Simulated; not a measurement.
GaEt3 adduct: binding per atom (eV) at several levels, gas phase, relaxed structures. Binding counts from free atoms in the multiplicity of their measured ground term, without zero-point energy. The structures are stationary points that may keep the symmetry of their start. Correlated methods freeze inner cores and use unrestricted references for open shells.

```json
{"species": "Ga(PH3)Et3 (C6H18GaP)", "state": "singlet", "geometry": "r2SCAN-D4/def2-SVP", "PBE-D4/def2-SVP": "3.78", "PBE-D4/def2-TZVP": "3.76", "r2SCAN-D4/def2-TZVP": "3.72", "PBE0-D4/def2-SVP": "3.76", "PBE0-D4/def2-TZVP": "3.73"}
{"species": "Ga(THF)Et3 (C10H23GaO)", "state": "singlet", "geometry": "PBE-D4/def2-SVP", "PBE-D4/def2-SVP": "4.14", "PBE-D4/def2-TZVP": "4.10", "r2SCAN-D4/def2-TZVP": "4.04", "PBE0-D4/def2-SVP": "4.10", "PBE0-D4/def2-TZVP": "4.05"}
{"species": "Ga(NH2tBu)Et3 (C10H26GaN)", "state": "singlet", "geometry": "PBE-D4/def2-SVP", "PBE-D4/def2-SVP": "4.05", "PBE-D4/def2-TZVP": "4.02", "r2SCAN-D4/def2-TZVP": "3.96", "PBE0-D4/def2-SVP": "4.01", "PBE0-D4/def2-TZVP": "3.97"}
```

(1) Estimate the column for MP2/def2-SVP.

(1) Ga(PH3)Et3 (C6H18GaP) 3.56; Ga(THF)Et3 (C10H23GaO) 3.91; Ga(NH2tBu)Et3 (C10H26GaN) 3.82.

Time and hardware: 30 timed runs behind this (inputs of 26 to 38 atoms) took 3.1 s to 2.6 min of wall time each (median 27 s), on 4 threads of Arm Neoverse V1 or Intel Xeon Platinum 8488C. The hosts were shared, so the times are rough. The program was a development build.
